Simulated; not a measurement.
Values are calculated unless marked as measured or tabulated.
Si+, 13 electrons, occupied as [Ne] 3s2 3p1. Code: a radial shooting solver on a logarithmic mesh with Libxc functionals. Model: Dirac Kohn-Sham, PBEsol, spin-unpolarised, spherical densities, point nucleus; open shells fill j = l - 1/2 first.

Normalised radial functions P(r) = r R(r) (large component), r in bohr:

```
   r/bohr * 2s1/2, o 3s1/2, + 3p1/2 (the largest magnitude, 1.37, reaches the edge; | marks zero, & curves that meet)
 0.005886                             +o *
 0.007483                             +o  *
 0.009589                             +o   *
  0.01229                             + o   *
  0.01575                             + o    *
  0.02002                             + o     *
  0.02565                             +  o     *
  0.03287                             +  o       *
  0.04212                             |+  o       *
  0.05355                             |+  o        *
  0.06862                             |+  o       *
  0.08794                             | +o       *
   0.1127                             | o+   *
   0.1433                             o * +
   0.1836                       *   o |    +
   0.2352               *         o   |    +
   0.3015        *              o     |     +
   0.3832   *                  o      |     +
   0.4911  *                    o     |   +
   0.6293     *                    o  | +
   0.8064            *              + |  o
    1.033                   *   +     |       o
    1.314                   +    *    |            o
    1.684                +          * |              o
    2.157                +            *             o
    2.765                  +          *         o
    3.514                     +       *     o
    4.504                        +    * o
    5.771                           + *o
    7.396                            +&
```

2s1/2: eigenvalue -148.59 eV, 1 radial node at r = 0.152 bohr, <r> = 0.569 bohr, 90 % of the charge inside 0.896 bohr. 3s1/2: eigenvalue -18.979 eV, 2 radial nodes at r = 0.149, 0.719 bohr, <r> = 2.06 bohr, 90 % of the charge inside 3.10 bohr. 3p1/2: eigenvalue -11.647 eV, 1 radial node at r = 0.712 bohr, <r> = 2.45 bohr, 90 % of the charge inside 3.77 bohr.

Run time: the run behind this took 0.05 s (wall time) on one thread (processor not recorded).
